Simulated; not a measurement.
A set of 12 reactions (group exchange), with CCSD(T)/CBS values in kJ/mol:

```
                                                                                                         reaction     ΔE
                                                                            `CC#CCCC` + `C=C` → `C=CCCC` + `C#CC`    7.2
                                                `BS[SiH](C)Cl` + `N=C(O)[SiH3]` → `B[SiH2]C(=N)O` + `C[SiH](S)Cl`  130.1
                                 `CO/C(F)=[CH]/[AlH2]` + `O[Si](F)(F)CCl` → `O[Si](F)([AlH2])CCl` + `CO/C(F)=C/F`  295.2
`[SiH3][SiH2][GeH2][GeH2][GeH2][SiH3]` + `[SiH3][GeH3]` → `[SiH3][GeH2][GeH2][SiH2][GeH3]` + `[SiH3][SiH2][GeH3]`   17.5
                                                             `[CH3][Zn][TeH]` + `C#C` → `C#C[TeH]` + `[CH3][ZnH]`  159.3
                                                       `C[Te]B(O)O` + `[AlH2][SiH3]` → `C[Te][AlH][SiH3]` + `OBO`  -96.7
                                              `O=C=NBCl` + `[CH3][GaH][CH3]` → `[CH3][Ga]([CH3])[BH]Cl` + `N=C=O`  119.3
                                       `[OH][Al]([SH])[Cl]` + `C/N=C(/F)Cl` → `[F][Al]([SH])[Cl]` + `C/N=C(/O)Cl`  -76.6
                                                `[CH3][Sn]([F])([F])[F]` + CH₄ → `[CH3][Sn]([CH3])([F])[F]` + H–F   58.6
                                          `F/C(Cl)=C\[SiH3]` + `CO[SiH](C)O` → `CO[SiH](C)[SiH3]` + `O/C=C(/F)Cl`  209.3
                                         `O[SiH2][O][GeH3]` + `[CH3][GeH3]` → `O[SiH2][CH2][GeH3]` + `[OH][GeH3]`  121.7
                                                             `O[SiH](Cl)CF` + `[AlH3]` → `O[SiH]([AlH2])CF` + HCl  125.7
```

Program: an electronic-structure code. Geometries: PBE0-D4/def2-TZVP. ΔE: electronic, gas phase. CCSD(T)/CBS adds triple-zeta CCSD(T) − MP2 to the extrapolated MP2 energy (def2 sets, frozen cores). This one scheme is used for every species. Double bonds are as drawn, so ΔE can hold a change between cis and trans. DFT in def2-TZVPP. B3LYP here is the variant with VWN-RPA as its local correlation; programs differ in this. def2 core potentials past Kr. For Ga, Ge, Sn, Te outer-core shells are correlated without core-valence functions, which leaves a few kJ/mol of doubt a bond. Scalar relativity is left out up to krypton. One conformer a species, not always the lowest. Close contacts that the SMILES don't draw, and that count in the energies: Cl···Al 2.57 Å in `O[Si](F)([AlH2])CCl`.

Give the mean, mean absolute and largest difference (level minus CCSD(T)/CBS, kJ/mol) for: PBE-D4, r2SCAN-D4, B3LYP-D4, ωB97X-V, ωB97M-V, r2SCAN, B3LYP, HF/def2-TZVPP, MP2/def2-TZVPP, CCSD/def2-TZVPP, CCSD(T)/def2-TZVPP, MP2/def2-QZVPP, SCS-MP2/def2-QZVPP, MP2/CBS(def2). (Estimate.)

The program gave:
```json
{"level": "PBE-D4", "mean": "-8.8", "mean absolute": "11.4", "largest": "-38.0"}
{"level": "r2SCAN-D4", "mean": "0.8", "mean absolute": "4.6", "largest": "14.5"}
{"level": "B3LYP-D4", "mean": "0.2", "mean absolute": "5.6", "largest": "-11.8"}
{"level": "ωB97X-V", "mean": "-0.5", "mean absolute": "6.3", "largest": "-13.4"}
{"level": "ωB97M-V", "mean": "2.1", "mean absolute": "4.2", "largest": "9.2"}
{"level": "r2SCAN", "mean": "0.9", "mean absolute": "4.9", "largest": "15.5"}
{"level": "B3LYP", "mean": "0.7", "mean absolute": "6.7", "largest": "16.6"}
{"level": "HF/def2-TZVPP", "mean": "10.5", "mean absolute": "13.1", "largest": "24.2"}
{"level": "MP2/def2-TZVPP", "mean": "4.3", "mean absolute": "7.0", "largest": "19.2"}
{"level": "CCSD/def2-TZVPP", "mean": "0.4", "mean absolute": "2.9", "largest": "-9.0"}
{"level": "CCSD(T)/def2-TZVPP", "mean": "-0.8", "mean absolute": "2.4", "largest": "-12.7"}
{"level": "MP2/def2-QZVPP", "mean": "4.9", "mean absolute": "6.6", "largest": "20.3"}
{"level": "SCS-MP2/def2-QZVPP", "mean": "4.6", "mean absolute": "5.9", "largest": "14.4"}
{"level": "MP2/CBS(def2)", "mean": "5.1", "mean absolute": "6.6", "largest": "19.8"}
```

The largest T1 diagnostic in the set is 0.018, for `N=C=O` (customary mark 0.02).

CCSD(T)/CBS is a level of theory with its own doubt, and the functionals carry their triple-zeta basis error, so these figures describe this set and don't rank the functionals.

Wall times of runs on species here (2 to 20 atoms): PBE-D4/def2-TZVPP single point (48 runs), 0.2 to 17 s each on 2 to 6 threads, plus one NVIDIA H100 GPU for 5 of the runs; r2SCAN-D4/def2-TZVPP single point (48 runs), 0.5 to 18 s each on 2 to 6 threads, plus one NVIDIA H100 GPU for 5 of the runs; B97M-V/def2-TZVPP single point (37 runs), 0.45 to 46 s each on 2 to 6 threads, plus one NVIDIA H100 GPU for 3 of the runs; wB97M-V/def2-TZVPP single point (48 runs), 0.55 to 35 s each on 2 to 6 threads, plus one NVIDIA H100 GPU for 5 of the runs; PBE0-D4/def2-TZVP relaxation (48 runs), 0.65 s to 3.3 min each on 2 to 6 threads, plus one NVIDIA H100 GPU for 7 of the runs; PBE0-D4/def2-TZVP vibrational analysis (34 runs), 1.2 s to 4.9 min each on 2 to 4 threads, plus one NVIDIA H100 GPU for one of the runs. They ran on various AMD EPYC, Arm Neoverse and Intel Xeon processors (where recorded). Some hosts and some GPUs were shared with other jobs. The program was a development build.
